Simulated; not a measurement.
A set of 12 reactions (ligand exchange), with CCSD(T)/CBS values in kJ/mol:

```tsv
reaction	ΔE
`B[Se]C=O` + `[OH][GaH2]` → `B[O][GaH2]` + `O=C[SeH]`	-36.9
`N[Si@H](F)S[Si@@H](N)Cl` + `[OH][SnH3]` → `N[SiH](F)[O][SnH3]` + `N[SiH](S)Cl`	-75.3
`O=CO[SiH2][SiH2]O` + `N[SiH2][SiH3]` → `O[SiH2]N[SiH2][SiH3]` + `O=CO[SiH3]`	-77.4
`FBN([SiH3])[SiH3]` + `O[Si]F` → `F[Si]O[SiH3]` + `FBN[SiH3]`	-50.8
`[AlH2][O][GaH2]` + `N=CS` → `[AlH2]/[N]=C\S` + `[OH][GaH2]`	61.9
`OC([SiH3])[AsH2]` + `O[Si]1(Cl)CO1` → `[SiH3]O[Si]1(Cl)CO1` + `OC[AsH2]`	-108.9
`B[CH2][GeH2][SiH3]` + `[SH][SnH3]` → `[SiH3][S][SnH3]` + `B[CH2][GeH3]`	-47.5
`[SiH3][SiH2][SiH2][GeH2][SiH2][SiH3]` + `BN[SiH2]Cl` → `BN([SiH2][SiH3])[SiH2]Cl` + `[SiH3][SiH2][SiH2][GeH3]`	-4.2
`CO[SiH](C)F` + `O[SiH2]O` → `C[SiH](F)O[SiH2]O` + CH₃OH	-16.3
`N[CH2][Zn][SiH3]` + `[OH][SnH]([F])[F]` → `[F][SnH]([F])[O][SiH3]` + `N[CH2][ZnH]`	-81.5
`[SiH3]B[SiH2]Cl` + `OCO` → `OCOB[SiH3]` + `[SiH3]Cl`	-145.9
`BC1=C[SiH2]O1` + `B[SiH2]O` → `BO[SiH2]B` + `C1=C[SiH2]O1`	-119.2
```

Calculated with an electronic-structure code (gas phase, PBE0-D4/def2-TZVP geometries, no zero-point term in ΔE). CCSD(T)/CBS adds triple-zeta CCSD(T) − MP2 to the extrapolated MP2 energy (def2 sets, frozen cores). This one scheme is used for every species. DFT in def2-TZVPP. B3LYP here is the variant with VWN-RPA as its local correlation; programs differ in this. def2 core potentials past Kr. For As, Ga, Ge, Se, Sn outer-core shells are correlated without core-valence functions, which leaves a few kJ/mol of doubt a bond. Scalar relativity is left out up to krypton. Each species was taken in one conformer, which may not be the lowest.

Question: Give the mean, mean absolute and largest difference (level minus CCSD(T)/CBS, kJ/mol) for: PBE-D4, PBE0-D4, B3LYP-D4, ωB97X-V, PBE, r2SCAN, PBE0, HF/def2-TZVPP, MP2/def2-TZVPP, SCS-MP2/def2-TZVPP, CCSD(T)/def2-TZVPP, HF/def2-QZVPP, SCS-MP2/def2-QZVPP, CCSD/CBS(def2). (Best estimate.)

Answer: the program gave:
```
             level   mean  mean absolute  largest
            PBE-D4   10.2           12.6     32.2
           PBE0-D4    6.3            8.1     19.1
          B3LYP-D4   -1.4            4.6    -14.7
           ωB97X-V   -0.5            2.7    -10.5
               PBE    9.7           12.2     35.0
            r2SCAN    1.9            4.5     11.9
              PBE0    5.9            7.8     21.5
     HF/def2-TZVPP  -15.1           17.2    -31.1
    MP2/def2-TZVPP   -2.7            3.8     -9.9
SCS-MP2/def2-TZVPP   -5.6            6.6    -13.4
CCSD(T)/def2-TZVPP   -1.0            2.3     -5.1
     HF/def2-QZVPP  -16.5           18.6    -32.2
SCS-MP2/def2-QZVPP   -5.5            6.2    -13.0
    CCSD/CBS(def2)   -1.9            2.6     -4.5
```

The largest T1 diagnostic in the set is 0.016, for `B[Se]C=O` (customary mark 0.02).

CCSD(T)/CBS is a level of theory with its own doubt, and the functionals carry their triple-zeta basis error, so these figures describe this set and don't rank the functionals.

Wall-clock times of runs on species here (4 to 20 atoms): PBE-D4/def2-TZVPP single point (47 runs), 0.8 to 11 s each on 2 to 8 threads, plus one NVIDIA H100 GPU for 6 of the runs; B3LYP-D4/def2-TZVPP single point (47 runs), 1 to 11 s each on 2 to 8 threads, plus one NVIDIA H100 GPU for 6 of the runs; wB97X-V/def2-TZVPP single point (47 runs), 2.3 to 16 s each on 2 to 8 threads, plus one NVIDIA H100 GPU for 6 of the runs; MP2/def2-QZVPP single point (37 runs), 3.3 to 55 s each on 2 to 8 threads, plus one NVIDIA H100 GPU for 7 of the runs; PBE0-D4/def2-TZVP relaxation (47 runs), 5.5 s to 3.3 min each on 2 to 8 threads, plus one NVIDIA H100 GPU for 7 of the runs; PBE0-D4/def2-TZVP vibrational analysis (34 runs), 13 s to 5.2 min each on 2 to 8 threads. They ran on various AMD EPYC, Arm Neoverse and Intel Xeon processors (where recorded). Some hosts and some GPUs were shared with other jobs. The program was a development build.
